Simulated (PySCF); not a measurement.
In(Cl)2(NHMe) (CH4Cl2InN), SMILES [Cl][In]([NH]C)[Cl]. Heavy atoms are numbered as in [In:1]([Cl:2])([Cl:3])[NH:4][CH3:5]. Hydrogens are named by the atom that carries them.

The structure is a stationary point at r2SCAN-D4/def2-SVP. The structure was generated by enumeration; whether it is a known compound was not checked. The def2 effective core potentials stand for the cores of In; spin–orbit coupling is left out. One conformer was computed; it need not be the lowest.

These are PySCF with PBE0/def2-TZVP values and carry that method's errors.

ESP charges are fitted to the potential on shells at 1.4 to 2.0 van der Waals radii. Atomic charges (e), one atom of each kind:

```
atom      Löwdin  ESP fit
--------  ------  -------
In1        -0.08     0.73
Cl2         0.07    -0.29
N4 (NH)    -0.21    -0.63
C5 (CH3)   -0.37     0.05
H on N4     0.17     0.30
H on C5     0.11     0.03
```
